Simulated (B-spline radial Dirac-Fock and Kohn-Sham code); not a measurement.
## Binding energies of Cr⁺

System: chromium as Cr⁺, [Ar] 3d5, inside a Watson sphere of charge -1 and radius 2.2 Å (a model of the Madelung potential; inside it an electron's potential energy is raised by 6.5 eV); nuclear rms radius 3.6452 fm (A = 52).

Input of the calculation (task.json; shells as n, l, electrons):

```json
{"items": [{
  "Z": 24,
  "q": 1,
  "cfg": [[1, 0, 2], [2, 0, 2], [2, 1, 6], [3, 0, 2], [3, 1, 6], [3, 2, 5]],
  "A": 52,
  "rrms": 3.6452,
  "watson": [-1, 2.2],
  "do": ["binding"]
}]}
```

Command: `python xray_run.py task.json out`

Level of theory: relaxed Dirac-Fock hole states (ΔSCF) with Breit and QED corrections and a finite nucleus; a radial atomic solver. Electron correlation is not included. Energies are counted from the vacuum level.

All terms are in eV, carry their sign (relaxation lowers the binding energy) and add up to the binding energy; ⟨r⟩ is the mean radius of the orbital in the initial state.

```
subshell  −ε (Koopmans)  relaxation  Breit  self-energy  vacuum polarisation  binding energy  ⟨r⟩ (bohr)
      1s         6046.6      -40.66  -5.99        -2.98                 0.24          5997.3       0.064
      2s          725.2      -18.54  -0.37        -0.29                 0.02           706.0       0.291
   2p1/2          612.3      -19.98  -0.65         0.04                 0.00               ?       0.257
   2p3/2          603.5      -19.80  -0.41         0.02                 0.00           583.3       0.260
      3s          92.94       -5.01  -0.04        -0.04                 0.00           87.86       0.904
   3p1/2          58.91       -4.49  -0.06         0.00                 0.00           54.36       0.966
   3p3/2          57.81       -4.40  -0.03         0.00                 0.00           53.38       0.975
      3d           9.53       -2.58   0.01         0.00                 0.00            6.95       1.374
```

Problem. Which binding energy belongs in the row of 2p1/2?

Solution. 591.7 eV, the sum of the terms in that row (to rounding).

For the deepest level, K (1s), the Breit terms make up -0.100 % of the binding energy, QED -0.046 % and orbital relaxation -0.678 %.

Spin-orbit splittings: 2p 8.42 eV, 3p 0.97 eV.
